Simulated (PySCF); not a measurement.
**Nonlinear optical response: `C(/C)=C\C=C\B(C)C`, C7H13B**

Geometry (Å), atoms numbered from 1 in this order:
```xyz
21

C     4.382    0.081    0.403
C     2.983   -0.381    0.203
C     1.876    0.331    0.485
C     0.532   -0.159    0.272
C    -0.607    0.525    0.538
B    -2.039   -0.023    0.278
C    -2.249   -1.475   -0.314
C    -3.298    0.867    0.598
H     4.422    1.098    0.821
H     4.940    0.077   -0.549
H     4.929   -0.594    1.083
H     2.852   -1.390   -0.211
H     1.978    1.342    0.899
H     0.458   -1.173   -0.144
H    -0.483    1.536    0.952
H    -3.303   -1.785   -0.362
H    -1.693   -2.237    0.258
H    -1.845   -1.519   -1.342
H    -3.891    0.369    1.389
H    -3.974    0.912   -0.274
H    -3.079    1.893    0.930
```

Method: quadratic response CAM-B3LYP/def2-SVPD first hyperpolarisability, Taylor convention, gas phase in PySCF 2.14.0. Geometry: PBE0-D3(BJ)/def2-SVP.

Task: Give β for the processes computed.

Result: In au, Taylor convention; the vector part is βᵢ = ⅓ Σⱼ (βᵢⱼⱼ + βⱼᵢⱼ + βⱼⱼᵢ); β∥ is 3/5 of the vector part along the dipole, the dipole points from − to +:
```
                   process  λ (nm)  β vector norm      β∥  β HRS  depolarisation ratio
           static β(0;0,0)       ∞         1198.1   703.7  496.6                  4.98
second harmonic β(−2ω;ω,ω)    1064         1767.5  1040.5  731.9                  4.98
         Pockels β(−ω;ω,0)    1064         1352.0   794.6      –                     –
```

Task: Which lowest excitations, dipole and polarisabilities go with it?

Result: S1 4.83 eV (f = 0.876); S2 5.52 eV (f = 0.001); S3 5.70 eV (f = 0.000); dipole 1.85 D; isotropic α 116.0 au static, 118.3 au at 1064 nm, 127.1 au at 532 nm.

Timing: the PySCF run behind this (21 atoms in its input) needed 89 s of wall time on one thread of Arm Neoverse N1, with a peak memory of 1.2 GiB. The host was shared with other jobs.
